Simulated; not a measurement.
Lr II, configuration [Xe] 4f14 5d10 5f14 6s1.75 6p6 7s2 7p0.25 (fractional occupations, a model configuration). Method: scalar-relativistic Kohn-Sham, PBE, spin-unpolarised, spherical densities, finite nucleus; Fermi nuclear charge, rms radius 5.95 fm (estimated from 0.836 A^(1/3) + 0.57 fm); computed with a radial shooting solver on a logarithmic mesh with Libxc functionals.

Unscreened Slater integrals over Kohn-Sham orbitals (eV). Empty in this configuration: 6d.

\begin{tabular}{lr}
integral & value \\ \hline
F0(7p,7p) & 5.5874 \\
F2(7p,7p) & 3.0632 \\
F0(7p,7s) & 6.3601 \\
G1(7p,7s) & 3.3495 \\
F0(7p,5f) & 7.2527 \\
F2(7p,5f) & 1.0016 \\
G2(7p,5f) & 0.25408 \\
G4(7p,5f) & 0.22470 \\
F0(7p,6p) & 7.0628 \\
F2(7p,6p) & 1.5558 \\
G0(7p,6p) & 0.26843 \\
G2(7p,6p) & 0.36816 \\
F0(7p,6d) & 6.6151 \\
F2(7p,6d) & 2.6092 \\
G1(7p,6d) & 1.8738 \\
G3(7p,6d) & 1.3398 \\
F0(7s,7s) & 7.8487 \\
F0(7s,5f) & 9.9726 \\
G3(7s,5f) & 0.49329 \\
F0(7s,6p) & 9.5852 \\
G1(7s,6p) & 1.0615 \\
F0(7s,6d) & 8.5084 \\
G2(7s,6d) & 3.5140 \\
F0(5f,5f) & 25.248 \\
F2(5f,5f) & 12.508 \\
F4(5f,5f) & 8.1783 \\
F6(5f,5f) & 6.0122 \\
F0(5f,6p) & 18.939 \\
F2(5f,6p) & 7.9738 \\
G2(5f,6p) & 4.8326 \\
G4(5f,6p) & 3.6090 \\
F0(5f,6d) & 12.384 \\
F2(5f,6d) & 3.4002 \\
F4(5f,6d) & 1.6758 \\
G1(5f,6d) & 1.6214 \\
G3(5f,6d) & 1.2426 \\
G5(5f,6d) & 0.94255 \\
F0(6p,6p) & 16.424 \\
F2(6p,6p) & 8.9635 \\
F0(6p,6d) & 11.713 \\
F2(6p,6d) & 5.1773 \\
G1(6p,6d) & 5.4482 \\
G3(6p,6d) & 3.3788 \\
F0(6d,6d) & 9.6651 \\
F2(6d,6d) & 4.9651 \\
F4(6d,6d) & 3.2398 \\
\end{tabular}

Derived for the open shells (J is the average intra-shell exchange parameter used in DFT+U). 7p: J = F2/5 = 0.6126 eV.

Time and hardware: the calculation behind this took 0.2 s (wall time) on one thread of Arm Neoverse V2. The host was shared, so the time is rough.
